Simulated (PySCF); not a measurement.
PySCF input:

```python
from pyscf import gto, scf, dft

mol = gto.M(
    atom='''
    Bi   -0.12178988   -0.08764525    0.18832819
    F    -0.32495132    1.62226459   -0.87482024
    F     1.44812468   -0.81398062   -0.86198414
    ''',
    basis='def2-tzvpd',
    ecp='def2-tzvp',
    charge=0,
    spin=1,
    verbose=4,
)

mf = dft.UKS(mol, xc='tpss').density_fit(auxbasis='def2-universal-jkfit')
mf.grids.level = 3
mf.conv_tol = 1e-9
mf.max_cycle = 100
mf.max_memory = 1500
mf.kernel()
if not mf.converged:
    mf = mf.newton()
    mf.kernel(mf.make_rdm1())
for _ in range(2):
    mo, _, stable, _ = mf.stability(return_status=True)
    if stable:
        break
    mf.kernel(mf.make_rdm1(mo, mf.mo_occ))
mf.analyze()
```

Task: What final total energy does it print?

Result: -414.41205 Eh (TPSS/def2-TZVPD).

It need not be the lowest isomer of its formula.
